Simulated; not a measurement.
Calculated with an electronic-structure code (gas phase, PBE0-D4/def2-TZVP geometries, no zero-point term in ΔE). CBS: MP2 limit from def2 TZ/QZ plus the TZ coupled-cluster correction, frozen cores. One conformer a species, not always the lowest.

`CB1[SiH2]C[SiH2]1` + `OB(F)O[SiH3]` → `COB(F)O[SiH3]` + `B1[SiH2]C[SiH2]1`  (substitution at a C–B bond)

```tsv
species	CCSD(T)/CBS(def2) energy (Eh)
`CB1[SiH2]C[SiH2]1`	-684.43881
`OB(F)O[SiH3]`	-566.62981
`COB(F)O[SiH3]`	-605.86989
`B1[SiH2]C[SiH2]1`	-645.15834
```

Q: Work out ΔE.

A: ΔE = (-605.86989) + (-645.15834) − (-684.43881) − (-566.62981) = 0.04039 Eh = +25.3 kcal/mol.

Largest T1 diagnostic among the species: 0.013.

In def2-TZVPP, CCSD(T) changes the Hartree–Fock value by +3.8 kcal/mol (the triples alone add +0.4 kcal/mol) and MP2 changes it by +5.6 kcal/mol.

Wall-clock times of runs on species here: CCSD(T)/def2-TZVPP single point (4 runs), 4.7 to 16 min each. They ran on 2 to 4 threads of Arm Neoverse V1 or Arm Neoverse V2 (where recorded). Some shared hosts; development build.
